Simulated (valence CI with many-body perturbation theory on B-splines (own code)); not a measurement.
Energy levels of Ac LVII

Level of theory: configuration interaction combined with many-body perturbation theory (CI+MBPT): five valence electrons over a frozen Dirac-Fock core [Ar] 3d10, a basis of 11 s, 11 p, 10 d, 8 f, 5 g, 2 h functions for each j, with the one-electron correlation potential Σ1 (screened to all orders), the two-electron term Σ2, the three-electron term Σ3, Breit, model QED; selected single and double excitations, second order for the rest, scaled by the run's own slope (own B-spline code, finite nucleus).

No measured spectrum was set against this ion. As an estimate, large intervals hold to a few tenths of a per cent, small ones and those within an open d or f shell to about a per cent. Among the levels kept, up to 2100 cm⁻¹ of a level comes from second order outside the variational space, and about a tenth of that is noise between levels of different J, which matters for small intervals.

Levels 91 to 135 of 174, with energies above the lowest level, (4s^2 4p1/2^2 4p3/2) J=3/2. "Leading %" is the weight of the configuration and term that name the level; weights of strongly mixed levels are sums over their largest components and can fall short. In the jj column 3d3/2^4 stands for four electrons in 3d with j = 3/2. Lifetimes count E1, E2, E3, M1 and M2 decay at the calculated energies, and are blank where another channel may lead or the interval is too uncertain; long ones can be off by a factor of two.

```tsv
No.	Configuration	Term	J	E (× 10³ cm⁻¹)	Leading %	Second component	Lifetime	Leading jj
91	4s 4p2 4d2	4F	5/2	6561.1	24	15 % 4s 4p2 4d2 2F	6.76 ps	4s 4p1/2^2 4d3/2^2 (96 %)
92	4s2 4p 4d2	2P°	1/2	6562.6	67	20 % 4s2 4p 4d2 4D°	742 fs	4s^2 4p1/2 4d5/2^2 (95 %)
93	4s 4p2 4d2	4P	1/2	6636.8	45	22 % 4s 4p2 4d2 6D	5.83 ps	4s 4p1/2^2 4d3/2^2 (96 %)
94	4s 4p3 4d	6D°	3/2	6776.9	34	25 % 4s 4p3 4d 4D°	703 fs	4s 4p1/2 4p3/2^2 4d3/2 (89 %)
95	4s 4p3 4d	6D°	1/2	6779.1	45	20 % 4s 4p3 4d 4D°	1.02 ps	4s 4p1/2 4p3/2^2 4d3/2 (97 %)
96	4s 4p3 4d	4F°	5/2	6793.7	37	26 % 4s 4p3 4d 6D°	1.17 ps	4s 4p1/2 4p3/2^2 4d3/2 (94 %)
97	4s 4p3 4d	4G°	7/2	6857.4	32	25 % 4s 4p3 4d 4F°	867 fs	4s 4p1/2 4p3/2^2 4d3/2 (94 %)
98	4s 4p3 4d	2G°	9/2	6935.8	42	41 % 4s 4p3 4d 4G°	882 fs	4s 4p1/2 4p3/2^2 4d3/2 (95 %)
99	4s 4p3 4d	4F°	3/2	6960.9	52	22 % 4s 4p3 4d 2D°	414 fs	4s 4p1/2 4p3/2^2 4d3/2 (94 %)
100	4s 4p2 4d2	4F	7/2	6981.4	25	14 % 4s 4p2 4d2 6G	2.34 ps	4s 4p1/2^2 4d3/2 4d5/2 (88 %)
101	4s 4p2 4d2	4F	5/2	7001.4	20	12 % 4s 4p2 4d2 6G	1.94 ps	4s 4p1/2^2 4d3/2 4d5/2 (90 %)
102	4s 4p3 4d	4P°	5/2	7010.8	29	20 % 4s 4p3 4d 4D°	208 fs	4s 4p1/2 4p3/2^2 4d3/2 (93 %)
103	4s 4p3 4d	4D°	1/2	7022.3	66	8 % 4s 4p3 4d 2S°	294 fs	4s 4p1/2 4p3/2^2 4d3/2 (89 %)
104	4s 4p3 4d	4D°	7/2	7025.3	34	24 % 4s 4p3 4d 2F°	225 fs	4s 4p1/2 4p3/2^2 4d3/2 (89 %)
105	4s 4p2 4d2	2G	9/2	7028.4	18	12 % 4s 4p2 4d2 4F	3.88 ps	4s 4p1/2^2 4d3/2 4d5/2 (76 %)
106	4s 4p2 4d2	4P	3/2	7029.3	27	25 % 4s 4p2 4d2 6D	1.52 ps	4s 4p1/2^2 4d3/2 4d5/2 (95 %)
107	4s 4p3 4d	4P°	3/2	7037.3	33	25 % 4s 4p3 4d 4S°	179 fs	4s 4p1/2 4p3/2^2 4d3/2 (94 %)
108	4s 4p3 4d	4F°	3/2	7072.5	30	22 % 4s 4p3 4d 4D°	221 fs	4s 4p1/2 4p3/2^2 4d3/2 (96 %)
109	4s 4p3 4d	2F°	5/2	7078.6	27	23 % 4s 4p3 4d 4F°	278 fs	4s 4p1/2 4p3/2^2 4d3/2 (95 %)
110	4s 4p2 4d2	4H	7/2	7079.2	19	18 % 4s 4p2 4d2 2G	2.05 ps	4s 4p1/2^2 4d3/2 4d5/2 (80 %)
111	4s 4p3 4d	2F°	5/2	7092.9	30	16 % 4s 4p3 4d 4G°	228 fs	4s 4p1/2 4p3/2^2 4d3/2 (95 %)
112	4s 4p3 4d	2G°	7/2	7095.5	60	10 % 4s 4p3 4d 2F°	196 fs	4s 4p1/2 4p3/2^2 4d3/2 (93 %)
113	4s 4p2 4d2	2F	5/2	7100.4	26	14 % 4s 4p2 4d2 4G	1.58 ps	4s 4p1/2^2 4d3/2 4d5/2 (92 %)
114	4s 4p2 4d2	2P	3/2	7112.0	11	10 % 4s 4p2 4d2 4F	1.74 ps	4s 4p1/2^2 4d3/2 4d5/2 (80 %)
115	4s 4p2 4d2	2P	1/2	7161.8	34	21 % 4s 4p2 4d2 4D	1.39 ps	4s 4p1/2^2 4d3/2 4d5/2 (94 %)
116	4s 4p3 4f	4F	7/2	7180.9	26	14 % 4s 4p3 4f 6F	1.08 ps	4s 4p1/2^2 4p3/2 4f5/2 (86 %)
117	4s 4p3 4f	4F	5/2	7188.1	27	19 % 4s 4p3 4f 6F	1.09 ps	4s 4p1/2^2 4p3/2 4f5/2 (90 %)
118	4s 4p3 4d	2P°	1/2	7188.7	45	23 % 4s 4p3 4d 4D°	127 fs	4s 4p1/2 4p3/2^2 4d3/2 (91 %)
119	4s 4p3 4d	6D°	9/2	7195.8	45	24 % 4s 4p3 4d 4G°	1.39 ps	4s 4p1/2 4p3/2^2 4d5/2 (97 %)
120	4s 4p3 4d	2P°	3/2	7200.9	29	21 % 4s 4p3 4d 4D°	163 fs	4s 4p1/2 4p3/2^2 4d3/2 (88 %)
121	4s 4p3 4f	4D	3/2	7210.5	30	24 % 4s 4p3 4f 6F	1.19 ps	4s 4p1/2^2 4p3/2 4f5/2 (85 %)
122	4s 4p3 4f	4D	1/2	7213.3	56	28 % 4s 4p3 4f 6F	1.33 ps	4s 4p1/2^2 4p3/2 4f5/2 (97 %)
123	4s 4p3 4d	4D°	7/2	7221.6	48	20 % 4s 4p3 4d 4F°	885 fs	4s 4p1/2 4p3/2^2 4d5/2 (93 %)
124	4s 4p3 4d	2F°	5/2	7233.0	32	16 % 4s 4p3 4d 2D°	125 fs	4s 4p1/2 4p3/2^2 4d3/2 (87 %)
125	4s 4p3 4d	2P°	1/2	7241.7	35	18 % 4s 4p3 4d 4D°	136 fs	4s 4p1/2 4p3/2^2 4d3/2 (89 %)
126	4s 4p3 4f	4F	9/2	7241.8	23	21 % 4s 4p3 4f 4G	1.03 ps	4s 4p1/2^2 4p3/2 4f5/2 (52 %)
127	4s 4p3 4d	2D°	3/2	7254.8	24	12 % 4s 4p3 4d 4D°	113 fs	4s 4p1/2 4p3/2^2 4d3/2 (80 %)
128	4s 4p3 4f	4G	11/2	7306.9	50	27 % 4s 4p3 4f 6F	2.41 ps	4s 4p1/2^2 4p3/2 4f7/2 (97 %)
129	4s 4p3 4d	4G°	11/2	7308.8	97		1.71 ps	4s 4p1/2 4p3/2^2 4d5/2 (97 %)
130	4s 4p3 4f	2F	5/2	7312.6	29	13 % 4s 4p3 4f 4D	531 fs	4s 4p1/2^2 4p3/2 4f5/2 (67 %)
131	4s 4p3 4f	2F	7/2	7319.6	29	12 % 4s 4p3 4f 4F	1.89 ps	4s 4p1/2^2 4p3/2 4f7/2 (82 %)
132	4s 4p3 4d	4F°	9/2	7319.9	59	33 % 4s 4p3 4d 2G°	1.26 ps	4s 4p1/2 4p3/2^2 4d5/2 (95 %)
133	4s 4p3 4f	4F	9/2	7335.5	26	20 % 4s 4p3 4f 2G	1.74 ps	4s 4p1/2^2 4p3/2 4f7/2 (51 %)
134	4s 4p3 4d	4D°	1/2	7336.9	33	23 % 4s 4p3 4d 2P°	715 fs	4s 4p1/2 4p3/2^2 4d5/2 (91 %)
135	4s 4p3 4f	4F	3/2	7369.4	34	26 % 4s 4p3 4f 2D	453 fs	4s 4p1/2^2 4p3/2 4f5/2 (87 %)
```

Where two levels of one J and parity lie close, their mixing, g and order are uncertain.

The run behind this took 9.5 min (wall time) on one thread of Arm Neoverse N1. The host was shared, so the time is rough.
